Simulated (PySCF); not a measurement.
C₄H₇NO, SMILES C(/CO)=N\C=C.

Coordinates come from a ωB97X-D3(BJ)/def2-SVP optimisation. The structure was generated by enumeration; whether it is a known compound was not checked. The values are those of a single conformer.

Vertical ionisation energy (IE) and electron affinity (EA) in eV. Rows of orbital energies are one-electron estimates. Where ΔSCF, EOM or ADC give a negative EA the extra electron is unbound and the value depends on the basis.

```tsv
level	IE	EA
−ε(HOMO), −ε(LUMO), HF/def2-TZVP (PySCF)	9.34	-2.67
−ε(HOMO), −ε(LUMO), PBE/def2-TZVP (PySCF)	6.11	2.22
```
